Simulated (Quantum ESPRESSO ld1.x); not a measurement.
Fm V, configuration [Hg] 5f10 6p5 6f1 (not the ground configuration). Calculated with ld1.x of Quantum ESPRESSO 7.5: non-relativistic Kohn-Sham, exchange-only B88, spin-unpolarised, spherical densities, point nucleus; relativity is left out, which matters for an element this heavy.

Unscreened Slater integrals over Kohn-Sham orbitals (eV). Empty in this configuration: 6d, 7s.

\begin{tabular}{lr}
integral & value \\ \hline
F0(6f,6f) & 6.9797 \\
F2(6f,6f) & 3.7942 \\
F4(6f,6f) & 2.5453 \\
F6(6f,6f) & 1.8892 \\
F0(6f,7s) & 7.4384 \\
G3(6f,7s) & 3.0759 \\
F0(6f,6d) & 8.3517 \\
F2(6f,6d) & 3.4179 \\
F4(6f,6d) & 1.9915 \\
G1(6f,6d) & 3.0402 \\
G3(6f,6d) & 1.9196 \\
G5(6f,6d) & 1.3824 \\
F0(6f,5f) & 8.9742 \\
F2(6f,5f) & 1.4959 \\
F4(6f,5f) & 0.59186 \\
F6(6f,5f) & 0.35551 \\
G0(6f,5f) & 0.35818 \\
G2(6f,5f) & 0.41476 \\
G4(6f,5f) & 0.32966 \\
G6(6f,5f) & 0.26117 \\
F0(6f,6p) & 8.6236 \\
F2(6f,6p) & 2.6813 \\
G2(6f,6p) & 1.0941 \\
G4(6f,6p) & 0.77724 \\
F0(7s,7s) & 8.0199 \\
F0(7s,6d) & 9.2331 \\
G2(7s,6d) & 1.9525 \\
F0(7s,5f) & 10.254 \\
G3(7s,5f) & 0.51257 \\
F0(7s,6p) & 9.6605 \\
G1(7s,6p) & 0.83514 \\
F0(6d,6d) & 12.243 \\
F2(6d,6d) & 6.6865 \\
F4(6d,6d) & 4.5403 \\
F0(6d,5f) & 14.986 \\
F2(6d,5f) & 4.8229 \\
F4(6d,5f) & 2.4960 \\
G1(6d,5f) & 1.9735 \\
G3(6d,5f) & 1.7008 \\
G5(6d,5f) & 1.3492 \\
F0(6d,6p) & 13.537 \\
F2(6d,6p) & 7.0562 \\
G1(6d,6p) & 8.4176 \\
G3(6d,6p) & 5.3273 \\
F0(5f,5f) & 25.822 \\
F2(5f,5f) & 13.068 \\
F4(5f,5f) & 8.6303 \\
F6(5f,5f) & 6.3753 \\
F0(5f,6p) & 18.227 \\
F2(5f,6p) & 7.2655 \\
G2(5f,6p) & 3.6010 \\
G4(5f,6p) & 2.8472 \\
F0(6p,6p) & 15.553 \\
F2(6p,6p) & 8.6010 \\
\end{tabular}

Derived for the open shells (J is the average intra-shell exchange parameter used in DFT+U). 5f: F4/F2 = 0.660, F6/F2 = 0.488, J = (286 F2 + 195 F4 + 250 F6)/6435 = 1.090 eV. 6p: J = F2/5 = 1.720 eV. 6f: F4/F2 = 0.671, F6/F2 = 0.498, J = (286 F2 + 195 F4 + 250 F6)/6435 = 0.3192 eV.

Cost: the calculation behind this took 0.66 s of wall time on one thread (processor not recorded).
